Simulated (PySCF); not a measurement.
B3LYP has the VWN-RPA correlation part, as in Gaussian. Delta-SCF ions had no search for a lower state. Excitations are Tamm–Dancoff values on a coarser integration grid. The basis has no diffuse functions, so Rydberg states are missing or too high.

## C2H3NS, SMILES `CSC#N` (charge 0, multiplicity 1)

These are PySCF with B3LYP-D3(BJ)/def2-TZVP values and carry that method's errors.

The HOMO comes out as -7.44 eV. The dipole moment is 4.27 D and the HOMO–LUMO gap comes out as 6.33 eV. The LUMO is -1.11 eV, the S1 excitation (TDA) is 4.93 eV and the S1 oscillator strength comes out as 0.000. The T1 excitation (TDA) is 4.52 eV and the S1–T1 gap (TDA) is 0.41 eV. The vertical ionisation energy (Delta-SCF) comes out as 9.94 eV. The total energy comes out as -531.0289 Ha and the cost is very roughly 90 core-seconds.

```xyz
7

C     -0.9646    -0.1301    -0.0575
S      0.2852     1.1868    -0.2589
C      1.6805     0.3035     0.0860
N      2.6536    -0.2761     0.3181
H     -0.9509    -0.5100     0.9602
H     -1.9204     0.3497    -0.2614
H     -0.7905    -0.9277    -0.7743
```
